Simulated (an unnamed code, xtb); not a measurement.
**Ranking isomers of C4H6F3NO**

9 gas-phase structures of C4H6F3NO, from a drawn sample of its isomers (lower ones may exist). Each was relaxed with GFN2-xTB; where two conformers were screened, the lower at r2SCAN-D4/def2-SVP is listed:

A. `CNC(=O)CC(F)(F)F`, a singlet
B. `C/N=C(/C)OC(F)(F)F`, a singlet
C. `CCNC(=O)C(F)(F)F`, a singlet
D. `CN(C=O)CC(F)(F)F`, a singlet
E. `O=CNCC(F)(F)CF`, a singlet
F. `CN(C)C(=O)C(F)(F)F`, a singlet
G. `C[C@H](C(N)=O)C(F)(F)F`, a singlet
H. `C/N=C/COC(F)(F)F`, a singlet
I. `NC(=O)CCC(F)(F)F`, a singlet

Task: Make a reasoned guess at their ranking by r2SCAN-D4/def2-SVP single-point energy.

Result: Calculated order at r2SCAN-D4/def2-SVP: I (0.0), G (0.6), A (8.9), C (13.0), D (15.6), F (20.8), E (26.3), B (29.0), H (40.4) kcal/mol. Less than 1 kcal/mol parts I and G, so the order within that pair means little.

Energies above the lowest of each column, in kcal/mol; the last columns are at PBE-D3(BJ)/def2-SVP geometries and were run for some of them only (a dash: not run or not comparable):

| structure | GFN2-xTB | HF/STO-3G | r2SCAN-D4/def2-SVP | PBE-D3(BJ)/def2-SVP | CCSD(T)/def2-SVP + ΔMP2/def2-TZVPP |
| --- | --- | --- | --- | --- | --- |
| I | 0.0 | 0.4 | 0.0 | 0.0 | 0.0 |
| G | 0.6 | 0.0 | 0.6 | 0.2 | 1.6 |
| A | 2.5 | 1.7 | 8.9 | 5.2 | 8.0 |
| C | 6.7 | 4.3 | 13.0 | 11.2 | 14.1 |
| D | 3.5 | 6.0 | 15.6 | 13.6 | – |
| F | 5.6 | 9.2 | 20.8 | – | – |
| E | 13.2 | 19.1 | 26.3 | – | – |
| B | 2.5 | 5.3 | 29.0 | – | – |
| H | 17.3 | 13.5 | 40.4 | – | – |

CCSD(T)/def2-SVP + ΔMP2/def2-TZVPP puts I lowest of those it was run on; HF/STO-3G picks G. Some further structures that were screened fall inside this span and aren't listed. Flexible structures stand in one conformer each, not always the lowest. C keeps a small imaginary mode. Frequencies (GFN2-xTB) were run for A, C, G, I alone. ΔMP2 is the change of the MP2 energy from the smaller to the larger basis.

Over these structures GFN2-xTB departs from r2SCAN-D4/def2-SVP by 7.3 kcal/mol on average once a common shift is removed. The r2SCAN-D4/def2-SVP energy: about 2.3 s on a shared host (unnamed code, xtb 6.7.1).

Hardware for the timed runs behind this: 4 threads of Arm Neoverse V1. The machines were shared, and the unnamed code was a development build.
